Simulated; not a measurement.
Results of a calculation; reference values are marked as such.
Task: Level of theory: scalar-relativistic Kohn-Sham, LDA (Slater exchange, Perdew-Wang correlation), spin-polarised, spherical densities, finite nucleus; open shells are filled with parallel spins first (spin-orbit coupling, left out, can overturn this in heavy ions); Fermi nuclear charge, rms radius of each element as measured or else 0.836 A^(1/3) + 0.57 fm (a radial shooting solver on a logarithmic mesh with Libxc functionals). Each species is in its NIST ground configuration. Rank Zr, Hf, Rf, Ti by Delta-SCF ionisation energy (eV), largest first.

Result: Hf 7.058, Ti 6.936, Zr 6.727, Rf 6.137.

Cost: 8 timed runs behind this took 0.16 to 0.48 s of wall time each (median 0.3 s), on one thread (processor not recorded).
